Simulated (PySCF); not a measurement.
Input of a run (PBE0-D3(BJ)/def2-SVP geometry optimisation, gas phase (PySCF 2.14.0)), started from GFN2-xTB:
```
{"job": {"xc": "PBE0", "basis": "def2-SVP", "d3": "d3bj", "grid": 1, "kind": "geom"}, "charge": 0, "multiplicity": 1}
C      2.004568     0.017563    -0.555893
C      1.067915    -0.020685     0.374181
C     -0.247762    -0.702082     0.224647
Si    -1.682290     0.537957     0.060718
F     -3.032248    -0.336643    -0.072898
H      1.876778    -0.474624    -1.506352
H      2.937028     0.534817    -0.408751
H      1.223162     0.482162     1.320109
H     -0.427875    -1.337136     1.096007
H     -0.228151    -1.352313    -0.652372
H     -1.610421     1.314190    -1.167349
H     -1.879505     1.336106     1.261926
```

Output (energies in Eh, forces in Eh/bohr):
```
step   0  E = -507.28263985  max force = 0.022056
step   1  E = -507.28610027  max force = 0.005701
step   2  E = -507.28653381  max force = 0.002140
step   3  E = -507.28658939  max force = 0.001297
step   4  E = -507.28666173  max force = 0.001446
step   5  E = -507.28671456  max force = 0.001583
step   6  E = -507.28676619  max force = 0.001168
step   7  E = -507.28678900  max force = 0.000540
step   8  E = -507.28679909  max force = 0.000395
optimisation converged
```

Problem. Summarise the run.

Solution. The energy falls by 0.113 eV over 9 energy and gradient evaluations, the largest force component goes from 0.0221 to 4.0e-04 Eh/bohr, and the atoms move by 0.179 Å rms after alignment. Among the bonds, Si4–H11 and Si4–H12 change most and about equally (+0.035 Å). Bonds longer at the end by more than 0.005 Å: 10 of 11; shorter: 1. Among the angles that change most is H11–Si4–H12, from 114.3° to 110.5°. Among the dihedrals that turn most is C1–C2–C3–H9, from 131° to 143°. The energy never rose by more than 1e-6 Eh on the way. The first step brought 83 % of the lowering.

Problem. What are the final bond lengths?

Solution. C1=C2 1.336 Å, C2–C3 1.495 Å, C3–Si4 1.877 Å, Si4–F5 1.630 Å, C1–H6 1.095 Å, C1–H7 1.093 Å, C2–H8 1.097 Å, C3–H9 1.103 Å, C3–H10 1.102 Å, Si4–H11 1.489 Å, Si4–H12 1.491 Å. Numbering counts from 1 in the input's order; the species is `C=CC[SiH2]F`.

The run used 109 basis functions and 62 SCF cycles in all.

No PBE0-D3(BJ)/def2-SVP frequencies stand behind this structure, so it isn't proved a minimum. One conformer, not necessarily the lowest.

Run time: the PBE0-D3(BJ)/def2-SVP geometry optimisation behind this (12 atoms in its input) took 34 s on one thread (processor not recorded).
